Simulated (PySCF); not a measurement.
A species of formula C3H6ClFSi has this rotational fingerprint, computed with PBE0-D3(BJ)/def2-SVP geometry optimisation, gas phase (PySCF 2.14.0):

```
Rotational constants : A = 6179, B = 916.9, C = 855.1 MHz
Dipole components    : |μa| = 1.30 D, |μb| = 0.63 D, |μc| = 0.90 D
Inertial defect      : -41.91 u·Å²
κ                    : -0.98
```

Problem. Which candidate fits, each taken in the one conformer that was computed?
A. `C1[Si](CC1)(Cl)F`
B. `[F:1][SiH2:2][CH2:3]/[CH:4]=[CH:5]\[Cl:6]` with F1–Si2–C3–C4 64°, Si2–C3–C4–C5 93°
C. `[CH2:1]=[CH:2][Si@:3]([CH3:4])([F:5])[Cl:6]` with C1–C2–Si3–C4 -57°
D. `[F:1][Si@@H:2]1[CH2:3][CH2:4][C@H:5]1[Cl:6]` with F1–Si2–C3–C4 -138°, Si2–C3–C4–C5 26°, C3–C4–C5–Cl6 -151°, F1–Si2–C5–C4 139°
E. `[CH2:1]=[C:2]([F:3])[SiH2:4][CH2:5][Cl:6]` with C1–C2–Si4–C5 122°, C2–Si4–C5–Cl6 178°

Solution. E. It is C=C(F)[SiH2]CCl, a near-prolate asymmetric top, point group C1. The candidates at the same level (rigid rotor, commonest isotopes):

```
             SMILES  A (MHz)  B (MHz)  C (MHz)  μa (D)  μb (D)  μc (D)  Δ (u·Å²)  point group                        rotor
     F[Si]1(Cl)CCC1     3425     1743     1500    2.12    1.07    0.00   -100.68           Cs               asymmetric top
    C=C(F)[SiH2]CCl     6179    916.9    855.1    1.30    0.63    0.90    -41.91           C1  near-prolate asymmetric top
    F[SiH2]C/C=C\Cl     5031     1019    947.0    0.38    0.43    0.84    -62.95           C1  near-prolate asymmetric top
   C=C[Si@](C)(F)Cl     2377     1874     1536    2.14    0.13    1.54   -153.32           C1               asymmetric top
F[Si@@H]1CC[C@H]1Cl     3579     1572     1181    0.80    2.00    0.07    -34.80           C1               asymmetric top
```

`F[SiH2]C/C=C\Cl` has A 19 % too low; `F[Si]1(Cl)CCC1` has B 90 % too high; `F[Si@@H]1CC[C@H]1Cl` has B 71 % too high; `C=C[Si@](C)(F)Cl` has B 104 % too high. No structure here is proved a minimum.

Cost: 5 timed runs behind this (PBE0-D3(BJ)/def2-SVP geometry optimisation; inputs of 12 atoms) took 39 s to 2 min of wall time each (median 58 s), on one thread of Arm Neoverse N1 or Arm Neoverse V1. The hosts were shared with other jobs.
